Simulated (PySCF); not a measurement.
**Electron correlation in Po (polonium, neutral)**

[Xe] 4f14 5d10 6s2 6p4, high-spin 3P determinant. Computed with PySCF 2.14 in x2c-TZVPPall (11s7p6d3f, 83 functions), with scalar relativity by spin-free X2C-1e. Frozen: [Kr] 4d10 4f14; 24 electrons correlated.

MP2 pair energies summed by pair of shells (mhartree):

```tsv
pair	energy	share (%)
5d-5d	-231.80	41.4
5d-6p	-74.83	13.4
5p-5d	-62.48	11.2
5d-6s	-59.91	10.7
6p-6p	-33.98	6.1
6s-6p	-32.61	5.8
5p-5p	-19.01	3.4
5s-5d	-13.66	2.4
5p-6s	-8.23	1.5
5s-5p	-7.34	1.3
5p-6p	-6.36	1.1
6s-6s	-6.35	1.1
5s-5s	-1.72	0.3
5s-6s	-0.73	0.1
5s-6p	-0.55	0.1
```

Total MP2 correlation energy: -559.57 mhartree.

Same-spin part -205.92 and opposite-spin part -353.65 mhartree; SCS-MP2 scales them by 1/3 and 6/5 to -493.02 mhartree.

This basis was not built for core-valence correlation, so the inner-shell part is incomplete.

Spin-orbit coupling is strong in this species, so the high-spin LS determinant is a model state.
